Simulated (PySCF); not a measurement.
A side-by-side comparison of computed properties.

First species: C6H10O.
Numbering: `[OH:1][CH2:2][C:3]1=[CH:4][CH2:5][CH2:6][CH2:7]1` (hydrogens: H8 on O1; H9, H10 on C2; H11 on C4; H12, H13 on C5; H14, H15 on C6; H16, H17 on C7)

Geometry (GFN2-xTB, Å), atoms numbered from 1 in this order:
```xyz
17
C6H10O angstrom
O      2.499   -0.599   -1.051
C      1.782   -1.060    0.079
C      0.471   -0.358    0.246
C      0.085    0.407    1.257
C     -1.299    0.949    1.061
C     -1.591    0.651   -0.420
C     -0.595   -0.452   -0.812
H      2.609    0.355   -0.971
H      2.387   -0.946    0.990
H      1.621   -2.127   -0.103
H      0.653    0.613    2.149
H     -1.361    2.014    1.290
H     -1.998    0.428    1.721
H     -1.402    1.545   -1.016
H     -2.624    0.351   -0.584
H     -0.186   -0.315   -1.813
H     -1.058   -1.442   -0.778
```

Second species: C₆H₁₀O.
SMILES: `C=C[C@]1(C)CCO1`

Levels: PBE0/def2-SVPD for HOMO energy, LUMO energy, HOMO–LUMO gap and static isotropic polarisability; TDDFT PBE0/def2-SVPD for lowest singlet excitation; TDA PBE0/def2-SVPD for lowest triplet excitation (Tamm–Dancoff). Geometries: GFN2-xTB. Each species is one conformer at its optimised geometry, gas phase, non-relativistic unless stated; the electronic structure was computed with PySCF and density fitting.

The conformers computed, where there is a choice (atom-mapped SMILES and torsion angles):
- `[CH2:1]=[CH:2][C@:3]1([CH3:4])[CH2:5][CH2:6][O:7]1`: C1–C2–C3–C4 -119°

The conformers of `OCC1=CCCC1` aren't listed.

| property | column X | column Y |
| --- | --- | --- |
| HOMO energy | -7.30 eV | -6.98 eV |
| LUMO energy | 0.33 eV | 0.28 eV |
| HOMO–LUMO gap | 7.63 eV | 7.26 eV |
| lowest singlet excitation | 6.35 eV | 6.43 eV |
| lowest triplet excitation (Tamm–Dancoff) | 4.49 eV | 4.28 eV |
| static isotropic polarisability | 73.5 au | 73.9 au |

Question: Which column belongs to which species?

Answer: Column X is the second species and column Y the first. The first has 17 atoms and 54 electrons, the second 17 and 54.

Question: How does each property change from the first species to the second?

Answer: HOMO energy -0.32 eV; LUMO energy +0.05 eV; HOMO–LUMO gap +0.37 eV; lowest singlet excitation -0.08 eV; lowest triplet excitation (Tamm–Dancoff) +0.21 eV; static isotropic polarisability -0.4 au.

On the first: The 6 singlets span 6.43 to 7.36 eV, and their oscillator strengths add up to 0.37. No computed singlet falls in the visible range (750 to 380 nm, 1.65 to 3.26 eV); S1 lies 3.17 eV above its blue end.

On the second: S1 lies 1.28 eV below the HOMO–LUMO gap; its leading configuration is HOMO→LUMO, weight 0.97. The 6 singlets span 6.35 to 7.51 eV, and their oscillator strengths add up to 0.38.

Of two timed runs behind this (TDDFT PBE0/def2-SVPD; inputs of 17 atoms), the shorter took 38 s of wall time and the longer 44 s, on one thread of Arm Neoverse V1 (where recorded). Some hosts were shared, so the times are rough.
